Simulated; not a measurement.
C3H5FSn can be A, `C#[C][SnH]([CH3])[F]`, or B, `FC1=[CH][SnH2][CH2]1`.

Isolated molecules relaxed with PBE0-D4/def2-TZVP; ΔE leaves out vibrations. CBS: MP2 limit from def2 TZ/QZ plus the TZ coupled-cluster correction, frozen cores. Functionals use def2-TZVPP. def2 core potentials past Kr. For Sn outer-core shells are correlated without core-valence functions, which leaves a few kJ/mol of doubt a bond.

**Question.** Which isomer does CCSD(T)/CBS put lower? Give the gap. (An estimate is asked.)

**Answer.** The calculation gave: A, by 101.6 kJ/mol.

**Question.** Give E(B) − E(A) in kJ/mol with r2SCAN-D4, PBE0-D4, ωB97M-V, CCSD/def2-TZVPP, MP2/def2-TZVPP, B2PLYP, HF/def2-TZVPP. (Best estimate.)

**Answer.** The calculation gave: r2SCAN-D4 74.7, PBE0-D4 58.6, ωB97M-V 85.4, CCSD/def2-TZVPP 98.7, MP2/def2-TZVPP 102.8, B2PLYP 103.8, HF/def2-TZVPP 124.5. None reverses the order clearly.

Largest T1 diagnostic: 0.013.

In def2-TZVPP, CCSD(T) changes the Hartree–Fock value by −30.0 kJ/mol (the triples alone add −4.2 kJ/mol) and MP2 changes it by −21.7 kJ/mol. The D4 term adds −4.4 kJ/mol with B3LYP and −1.9 kJ/mol with PBE0; it sums over pairs of atoms, weighted by their polarisabilities, and B3LYP, whose exchange is more repulsive, gets the larger term.

B3LYP here is the variant with VWN-RPA as its local correlation; programs differ in this.

Wall-clock times of runs on species here (10 atoms): PBE0-D4/def2-TZVPP single point (2 runs), 2.3 to 2.7 s each; B97M-V/def2-TZVPP single point, 6 s; PBE0-D4/def2-TZVP relaxation (2 runs), 20 s each; CCSD(T)/def2-TZVPP single point (2 runs), 2.7 to 3.2 min each. They ran on 4 threads of Arm Neoverse V2 (where recorded). Some hosts were shared, so the times are rough. The program was a development build.
